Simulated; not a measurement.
Reaction (substitution at a C–O bond): `BCOC(F)=[Se]` + `[OH][Al]([F])[SH]` → `BC[O][Al]([F])[SH]` + `OC(F)=[Se]`

Program: an electronic-structure code. Geometries: PBE0-D4/def2-TZVP. ΔE: electronic, gas phase. CCSD(T)/CBS is the MP2 limit (def2-TZVPP, def2-QZVPP) plus CCSD(T) − MP2 in def2-TZVPP, frozen cores. Functionals use def2-TZVPP. For Se outer-core shells are correlated without core-valence functions, which leaves a few kJ/mol of doubt a bond. Scalar relativity is left out up to krypton. One conformer a species, not always the lowest.

```json
{"level": "PBE0-D4", "ΔE (kJ/mol)": "19.3", "difference from CCSD(T)/CBS": "-8.2"}
{"level": "ωB97X-V", "ΔE (kJ/mol)": "21.4", "difference from CCSD(T)/CBS": "-6.1"}
{"level": "ωB97M-V", "ΔE (kJ/mol)": "21.3", "difference from CCSD(T)/CBS": "-6.2"}
{"level": "B2PLYP", "ΔE (kJ/mol)": "23.1", "difference from CCSD(T)/CBS": "-4.4"}
{"level": "PBE", "ΔE (kJ/mol)": "18.1", "difference from CCSD(T)/CBS": "-9.4"}
{"level": "PBE0", "ΔE (kJ/mol)": "18.9", "difference from CCSD(T)/CBS": "-8.6"}
{"level": "MP2/def2-TZVPP", "ΔE (kJ/mol)": "29.0", "difference from CCSD(T)/CBS": "1.5"}
{"level": "SCS-MP2/def2-TZVPP", "ΔE (kJ/mol)": "26.3", "difference from CCSD(T)/CBS": "-1.2"}
{"level": "SCS-MP2/def2-QZVPP", "ΔE (kJ/mol)": "27.9", "difference from CCSD(T)/CBS": "0.4"}
{"level": "MP2/CBS(def2)", "ΔE (kJ/mol)": "31.7", "difference from CCSD(T)/CBS": "4.2"}
{"level": "CCSD(T)/CBS", "ΔE (kJ/mol)": "27.5", "difference from CCSD(T)/CBS": "0"}
```

Largest T1 diagnostic among the species: 0.016.

In def2-TZVPP, CCSD(T) changes the Hartree–Fock value by +6.4 kJ/mol (the triples alone add +1.4 kJ/mol) and MP2 changes it by +10.7 kJ/mol.

CCSD(T)/CBS has its own doubt, a few kJ/mol and more with outer-core shells, so smaller differences from it don't rank the levels.

Wall-clock times of runs on species here (5 to 11 atoms): PBE0-D4/def2-TZVPP single point (4 runs), 2.5 to 5.5 s each; wB97X-V/def2-TZVPP single point (4 runs), 7.5 to 13 s each; PBE0-D4/def2-TZVP relaxation (4 runs), 24 s to 1.9 min each; CCSD(T)/def2-TZVPP single point (4 runs), 31 s to 7.7 min each. They ran on 2 to 4 threads of Arm Neoverse V1 (where recorded). Some hosts were shared with other jobs. The program was a development build.
